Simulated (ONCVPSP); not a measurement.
Building the ONCV potential for Mn (Z = 25) (LDA (Perdew-Zunger), scalar-relativistic).

- Element: manganese (Mn)
- Generator: ONCVPSP 4.0.1
- Type: optimised norm-conserving Vanderbilt (ONCV)
- Functional: LDA (Perdew-Zunger)
- Relativity: scalar-relativistic
- Frozen core: [Ne]
- Valence charge: 15
- Reference configuration: 3s2 3p6 3d5 4s1.5 4p0.5
- Partial waves: 3s+4s: rc 1.60 bohr, ncon 4, nbas 7, qcut 9.3 1/bohr, 2 projectors; 3p+4p: rc 1.25 bohr, ncon 3, nbas 7, qcut 8.6 1/bohr, 2 projectors; 3d: rc 1.90 bohr, ncon 5, nbas 9, qcut 7 1/bohr, 3 projectors, debl 3.9 Ha
- Local potential: polynomial inside 1.05 bohr (lpopt 5, dvloc0 3 Ha)
- Core correction: Teter function, fcfact 4.75, rcfact 1.6

All-electron outer shells of the reference configuration (LDA (Perdew-Zunger), scalar-relativistic, ld1.x):

```json
{"shell": "2s", "level (eV)": "-743.01", "outermost node (bohr)": "0.08", "outermost maximum (bohr)": "0.23"}
{"shell": "2p", "level (eV)": "-630.58", "outermost node (bohr)": "–", "outermost maximum (bohr)": "0.19"}
{"shell": "3s", "level (eV)": "-86.24", "outermost node (bohr)": "0.34", "outermost maximum (bohr)": "0.74"}
{"shell": "3p", "level (eV)": "-55.33", "outermost node (bohr)": "0.31", "outermost maximum (bohr)": "0.75"}
{"shell": "3d", "level (eV)": "-7.82", "outermost node (bohr)": "–", "outermost maximum (bohr)": "0.75"}
{"shell": "4s", "level (eV)": "-5.82", "outermost node (bohr)": "1.05", "outermost maximum (bohr)": "2.47"}
{"shell": "4p", "level (eV)": "-1.89", "outermost node (bohr)": "1.16", "outermost maximum (bohr)": "3.30"}
```

**Question.** Does the generator finish with these settings?

**Answer.** Yes, a potential is produced and its reference levels are reproduced.

**Question.** Estimate the cutoffs (Ha) at which the residual kinetic energy of the hardest occupied pseudo-wave falls to 1 and 0.1 mHa per electron.

**Answer.** 29 Ha and 77 Ha. The cutoffs count occupied waves only; projector 3 of the d channel, the hardest unoccupied one, needs 101 Ha at the loose tolerance.

**Question.** Does the potential have ghost states?

**Answer.** No bound ghost flagged; no localised positive-energy state flagged.

**Question.** Tests: 3s2 3p6 3d5 4s2 4p0; 3s2 3p6 3d5 4s1 4p0; 3s2 3p6 3d5 4s0 4p0; 3s2 3p6 3d5 4s1.5 4p0. Which has the largest error in its energy relative to the reference configuration, and how large is it?

**Answer.** 3s2 3p6 3d5 4s0 4p0, with +5.7 meV (all-electron minus pseudo) on +22.60 eV.

Cost: the ONCVPSP run behind this needed 3 s of wall time on one thread (processor not recorded).
